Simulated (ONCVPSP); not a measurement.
chromium: ONCV pseudisation with PBE, scalar-relativistic reference atom.

- Element: Cr
- Generator: ONCVPSP 4.0.1
- Type: optimised norm-conserving Vanderbilt (ONCV)
- Functional: PBE
- Relativity: scalar-relativistic
- Frozen core: [Ne]
- Valence charge: 14
- Reference configuration: 3s2 3p6 3d5 4s1
- Partial waves: 3s+4s: rc 1.80 bohr, ncon 5, nbas 8, qcut 5.3 1/bohr, 3 projectors, debl 3 Ha; 3p: rc 1.05 bohr, ncon 4, nbas 7, qcut 7.2 1/bohr, 2 projectors, debl 2.3 Ha; 3d: rc 1.55 bohr, ncon 4, nbas 8, qcut 9.9 1/bohr, 3 projectors, debl 1.6 Ha
- Local potential: polynomial inside 0.70 bohr (lpopt 5, dvloc0 6 Ha)
- Core correction: Teter function, fcfact 3, rcfact 1.2

All-electron outer shells of the reference configuration (PBE, scalar-relativistic, ld1.x):

```csv
shell,level (eV),outermost node (bohr),outermost maximum (bohr)
2p,-560.70,–,0.20
3s,-73.99,0.36,0.78
3p,-45.44,0.33,0.80
4s,-4.01,1.12,2.74
3d,-2.91,–,0.84
```

What the tests gave:

```json
{
  "Cutoffs needed": "38 Ha and 65 Ha (the cutoffs (Ha) at which the residual kinetic energy of the hardest occupied pseudo-wave falls to 1 and 0.1 mHa per electron)",
  "Ghost test": "ghosts flagged at negative energy: d at -68.3 eV; GHOST(+) flagged for s at 409.7 eV; a true bound ghost makes a file unfit for plane-wave use",
  "Configuration tests": "1 of 4 tests not solved or not reliable",
  "rms error of d²Exc/dni dnj": "2.80 mHa without and 0.82 mHa with the model core"
}
```

Generation and tests took about 5.9 s on one core of a shared server CPU.
